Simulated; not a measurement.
PBE against PBE0 for NbF5. Each level is taken at its own relaxed geometries (where no basis is named, def2-TZVP with def2 ECPs; DFT functionals carry a dispersion term only where D3 is named).

The structure compared is the lowest at PBE0 among those that both levels reach and that pass the checks made (modes over 15 cm⁻¹, clear bonding, no singlet with degenerate open orbitals and, where defined, T1 under 0.022 for singlets or 0.03 for open shells and <S²> within 0.1 of the pure value). Its geometry at PBE:

```xyz
6

Nb     0.0001    -0.0001     0.0002
F      1.5094    -0.9101    -0.5709
F     -0.3189     0.2146     1.8124
F     -1.1888     0.6944    -1.2395
F     -0.9687    -1.6179     0.0203
F      0.9668     1.6191    -0.0225
```
Charge 0, spin multiplicity 1.

```tsv
quantity	PBE	r2SCAN	B3LYP (VWN5)	PBE0
mean F–Nb bond of the singlet (Å)	1.866	1.853	1.857	___
highest mode of the singlet (cm⁻¹)	715	742	734	___
harmonic zero-point energy of the singlet (kcal/mol)	6.88	7.10	7.08	___
```

### Question
Estimate the withheld PBE0 values from the levels shown.

### Answer

- mean F–Nb bond of the singlet (Å), PBE0: 1.844
- highest mode of the singlet (cm⁻¹), PBE0: 750
- harmonic zero-point energy of the singlet (kcal/mol), PBE0: 7.20

PBE − PBE0: mean F–Nb bond of the singlet (Å) +0.022; highest mode of the singlet (cm⁻¹) -35; harmonic zero-point energy of the singlet (kcal/mol) -0.33.

From some starts the two end differently, for example:
- multiplicity 3: PBE gives same bonds, five-coordinate with largest angles of 132° and 132° (C4v minimum); PBE0 gives same bonds, five-coordinate with largest angles of 173° and 134° (Cs minimum, +113.3 kcal/mol above the structure compared).

Open shells are unrestricted. Singlets are unrestricted at PBE, r2SCAN, B3LYP (VWN5), PBE0. Only some starts were tried; other isomers or loose complexes may lie lower. Multiplicity 5 is left out (unconverged or unlike at the two levels, or too high above the lowest end found). Modes are matched by rank, not by symmetry. The multiplicity alone is fixed; the levels may sit in different spatial states. 

PBE0 is itself an approximate functional, so these are differences between two approximations. Differences are taken before rounding.
Like structures have the same bonds, angles within 12° and torsions within 30°; open shells and d-metal species must also agree within 0.045 Å and 12 % in the top mode, and such a diatomic may not be both longer by over 0.015 Å and stiffer by over 3 % at one level, to screen out the grossest mismatches of electronic state.
Spin–orbit coupling is left out, which matters for heavy atoms.
Bonds are judged by distance (1.2 times the sum of covalent radii, 1.32 for bridging hydrogen, 1.5 where pieces are held stiffly; atoms across a flat four-ring of two O, N, S or halogen bridges, and doubly bridged s-block atoms, are not joined).
